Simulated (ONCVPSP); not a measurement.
Scattering properties, ONCV potential for plutonium

```json
{
  "Element": "Pu",
  "Generator": "ONCVPSP 4.0.1",
  "Type": "optimised norm-conserving Vanderbilt (ONCV)",
  "Functional": "PBE",
  "Relativity": "scalar-relativistic",
  "Frozen core": "[Xe] 4f14 5d10",
  "Valence charge": "16",
  "Reference configuration": "5f5.5 6s2 6p6 6d0.5 7s2",
  "Partial waves": "6s+7s: rc 2.70 bohr, ncon 4, nbas 8, qcut 5.7 1/bohr, 2 projectors; 6p: rc 2.75 bohr, ncon 3, nbas 6, qcut 4.7 1/bohr, 2 projectors, debl 0.3 Ha; 6d: rc 2.65 bohr, ncon 3, nbas 6, qcut 3.3 1/bohr, 2 projectors, debl 4 Ha; 5f: rc 1.70 bohr, ncon 4, nbas 8, qcut 8.4 1/bohr, 3 projectors, debl 1.4 Ha",
  "Local potential": "polynomial inside 1.20 bohr (lpopt 5, dvloc0 0 Ha)",
  "Core correction": "Teter function fitted to the true core (icmod 2), fcfact 0.7"
}
```

In the p channel the program set the typed energies aside and used -0.865, 0.250 Ha.

The phase is arctan(r·R′/R) of the radial function R(r), unwrapped; energies in Ha, scanned from -3 to 5 Ha. A pole is an energy at which the radial function vanishes at the test radius. The pseudo phase is shifted by a multiple of π to meet the all-electron one at the reference energy, and phase errors are pseudo minus all-electron; the curves can meet again beyond the range given. Levels narrower than the energy grid can be missing from the lists of poles.

Task: For each channel, where are the poles, and over which energies does the pseudopotential scatter like the atom?

Result:

```json
{"channel": "s", "radius (bohr)": "2.75", "reference energy (Ha)": "-0.15", "poles, all-electron": "-1.80, 1.76", "poles, pseudo": "-1.80, 1.73", "unbroken range about the reference energy with phases within 0.05 rad": "below 2.9", "phase error 1 Ha above the reference energy (rad)": "-0.001"}
{"channel": "p", "radius (bohr)": "2.80", "reference energy (Ha)": "-0.87", "poles, all-electron": "-0.69, 2.69", "poles, pseudo": "-0.69, 2.66", "unbroken range about the reference energy with phases within 0.05 rad": "below 3.9", "phase error 1 Ha above the reference energy (rad)": "+0.000"}
{"channel": "d", "radius (bohr)": "2.70", "reference energy (Ha)": "-0.06", "poles, all-electron": "0.72, 4.65", "poles, pseudo": "0.72, 4.56, 4.93", "unbroken range about the reference energy with phases within 0.05 rad": "below 2.0", "phase error 1 Ha above the reference energy (rad)": "-0.002"}
{"channel": "f", "radius (bohr)": "1.72", "reference energy (Ha)": "-0.13", "poles, all-electron": "0.57", "poles, pseudo": "0.57", "unbroken range about the reference energy with phases within 0.05 rad": "the whole range", "phase error 1 Ha above the reference energy (rad)": "-0.000"}
```

Note: ghosts flagged at negative energy: s at -163.9 eV; GHOST(+) flagged for d at 130.3 eV. A true bound ghost makes a file unfit for plane-wave use.

Phases in the d channel:

```json
{"E (Ha)": "-2.98", "all-electron": "1.384", "pseudo": "1.384"}
{"E (Ha)": "-2.54", "all-electron": "1.363", "pseudo": "1.363"}
{"E (Ha)": "-2.10", "all-electron": "1.334", "pseudo": "1.334"}
{"E (Ha)": "-1.66", "all-electron": "1.289", "pseudo": "1.289"}
{"E (Ha)": "-1.22", "all-electron": "1.210", "pseudo": "1.209"}
{"E (Ha)": "-0.78", "all-electron": "1.018", "pseudo": "1.017"}
{"E (Ha)": "-0.34", "all-electron": "0.150", "pseudo": "0.149"}
{"E (Ha)": "0.10", "all-electron": "-1.206", "pseudo": "-1.206"}
{"E (Ha)": "0.54", "all-electron": "-1.506", "pseudo": "-1.508"}
{"E (Ha)": "0.98", "all-electron": "-1.644", "pseudo": "-1.646"}
{"E (Ha)": "1.42", "all-electron": "-1.780", "pseudo": "-1.785"}
{"E (Ha)": "1.86", "all-electron": "-2.072", "pseudo": "-2.095"}
{"E (Ha)": "2.30", "all-electron": "-3.464", "pseudo": "-3.539"}
{"E (Ha)": "2.74", "all-electron": "-4.343", "pseudo": "-4.353"}
{"E (Ha)": "3.18", "all-electron": "-4.532", "pseudo": "-4.534"}
{"E (Ha)": "3.62", "all-electron": "-4.614", "pseudo": "-4.614"}
{"E (Ha)": "4.06", "all-electron": "-4.663", "pseudo": "-4.663"}
{"E (Ha)": "4.50", "all-electron": "-4.701", "pseudo": "-4.705"}
{"E (Ha)": "4.94", "all-electron": "-4.734", "pseudo": "-7.856"}
```

The phases are scanned on a grid, which can step over a narrow ghost, so a range of agreement may be shorter than given.

The ONCVPSP run behind this took 5.7 s (wall time) on one thread (processor not recorded).
